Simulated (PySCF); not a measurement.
A species of formula C2H14SSi4 has this rotational fingerprint, computed with PBE0/pcSseg-1 in PySCF (dipole) on a GFN2-xTB geometry, gas phase:

```
Rotational constants : A = 1395, B = 489.0, C = 382.6 MHz
Dipole components    : |μa| = 0.55 D, |μb| = 0.77 D, |μc| = 0.79 D
Inertial defect      : -74.96 u·Å²
κ                    : -0.79
```

**Question.** Which candidate fits, each taken in the one conformer that was computed?
A. `[SiH3:1][CH2:2][S:3][SiH2:4][CH:5]([SiH3:6])[SiH3:7]` with Si1–C2–S3–Si4 -174°, C2–S3–Si4–C5 -179°, S3–Si4–C5–Si6 -168°
B. `[SiH3:1][CH2:2][C@H:3]([SiH3:4])[SiH2:5][S:6][SiH3:7]` with Si1–C2–C3–Si4 -163°, C2–C3–Si5–S6 -177°, C3–Si5–S6–Si7 179°
C. `[CH3:1][S:2][SiH2:3][Si@H:4]([CH3:5])[SiH2:6][SiH3:7]` with C1–S2–Si3–Si4 172°, S2–Si3–Si4–C5 55°, Si3–Si4–Si6–Si7 55°
D. `[CH3:1][CH2:2][S:3][SiH2:4][SiH2:5][SiH2:6][SiH3:7]` with C1–C2–S3–Si4 67°, C2–S3–Si4–Si5 -84°, S3–Si4–Si5–Si6 -15°, Si4–Si5–Si6–Si7 -128°
E. `[CH3:1][Si@H:2]([SiH3:3])[CH2:4][SiH2:5][S:6][SiH3:7]` with C1–Si2–C4–Si5 -179°, Si2–C4–Si5–S6 54°, C4–Si5–S6–Si7 55°

**Answer.** B. It is [SiH3]C[C@H]([SiH3])[SiH2]S[SiH3], an asymmetric top, point group C1. The candidates at the same level (rigid rotor, commonest isotopes):

```csv
SMILES,A (MHz),B (MHz),C (MHz),μa (D),μb (D),μc (D),Δ (u·Å²),point group,rotor
[SiH3]CS[SiH2]C([SiH3])[SiH3],2349,372.4,334.6,0.06,1.00,0.42,-61.92,C1,near-prolate asymmetric top
[SiH3]C[C@H]([SiH3])[SiH2]S[SiH3],1395,489.0,382.6,0.55,0.77,0.79,-74.96,C1,asymmetric top
CCS[SiH2][SiH2][SiH2][SiH3],1564,441.7,406.0,0.09,0.37,1.62,-222.44,C1,near-prolate asymmetric top
CS[SiH2][Si@H](C)[SiH2][SiH3],1104,627.7,478.3,0.61,0.65,0.46,-206.25,C1,asymmetric top
C[Si@H]([SiH3])C[SiH2]S[SiH3],1402,524.0,461.8,0.64,1.99,1.57,-230.50,C1,asymmetric top
```

`CS[SiH2][Si@H](C)[SiH2][SiH3]` has B 28 % too high; `[SiH3]CS[SiH2]C([SiH3])[SiH3]` has A 68 % too high; `CCS[SiH2][SiH2][SiH2][SiH3]` has A 12 % too high; `C[Si@H]([SiH3])C[SiH2]S[SiH3]` has C 21 % too high. No structure here is proved a minimum.

Time and hardware: 5 timed runs behind this (PBE0/pcSseg-1 NMR shielding; inputs of 21 atoms) needed 45 s to 1.9 min of wall time each (median 58 s), on one thread of Arm Neoverse N1 or Arm Neoverse V2. The hosts were shared with other jobs.
